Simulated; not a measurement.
Results of a calculation; reference values are marked as such.
Exchange energies: the exact (Fock) value of the Kohn-Sham orbitals and density-functional approximations, as 100 (|E| - |E exact|)/|E exact|, negative where the magnitude is too small. Species: Si2+ [Ne] 3s2; Pb4+ [Xe] 4f14 5d10. Code: a radial shooting solver on a logarithmic mesh with Libxc functionals. Model: non-relativistic Kohn-Sham, LDA (Slater exchange, Perdew-Wang correlation), spin-polarised, spherical densities, point nucleus. Every spin shell is full or empty, so the densities are truly spherical. Functionals are evaluated on that one density, not self-consistently.

functional           Si2+      Pb4+
exact (hartree)  -19.7002  -358.085
LDA                 -8.30     -3.79
B88                 +0.10     +0.04
revPBE              +0.03     -0.28
OPTX                +0.04     +1.91
B86b                +0.21     -0.03
G96                 +0.15     +0.44
TPSS                +0.35     -0.45
r2SCAN              +0.05     -0.20
Tao-Mo              +0.03     -0.85
TASK                -3.04     -1.79
MVS                 -0.24     +0.07

Of two timed runs behind this, the shorter needed 0.17 s of wall time and the longer 0.38 s, on one thread (processor not recorded).
